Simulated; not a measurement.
Reactions of C3H8O2, SMILES `COCOC`.

Gas-phase electronic energies from the program, PBE0-D4/def2-TZVP geometries. CBS: MP2 limit from def2 TZ/QZ plus the TZ coupled-cluster correction, frozen cores. This one scheme is used for every species. Double bonds are as drawn, so ΔE can hold a change between cis and trans. DFT in def2-TZVPP. B3LYP here is the variant with VWN-RPA as its local correlation; programs differ in this. Elements past krypton have def2 core potentials. For Ge, Sn outer-core shells are correlated without core-valence functions, which leaves a few kJ/mol of doubt a bond. Scalar relativity is left out up to krypton. One conformer a species, not always the lowest.

```csv
reaction,B3LYP-D4 (eV),CCSD(T)/CBS(def2) (eV)
`COCOC` + `N/C=C/C=O` → `CN/C=C/C=O` + `COCO`,-0.14,-0.16
`COCOC` + `[OH][SnH]([Cl])[Cl]` → `C[O][SnH]([Cl])[Cl]` + `COCO`,0.13,0.12
`COCOC` + `[OH][GeH2][SH]` → `C[O][GeH2][SH]` + `COCO`,0.11,0.12
`COCOC` + `FC([SiH3])S` → `CSC(F)[SiH3]` + `COCO`,-0.37,-0.42
`COCOC` + `CC(=O)O` → `COCOC(C)=O` + CH₃OH,0.19,0.17
```

Largest T1 diagnostic: 0.016, for `N/C=C/C=O`.

Wall times of runs on species here: PBE0-D4/def2-TZVP vibrational analysis (8 runs), 29 s to 3.6 min each. They ran on 2 to 4 threads of Arm Neoverse V1 or Arm Neoverse V2 (where recorded). Some shared hosts; development build.
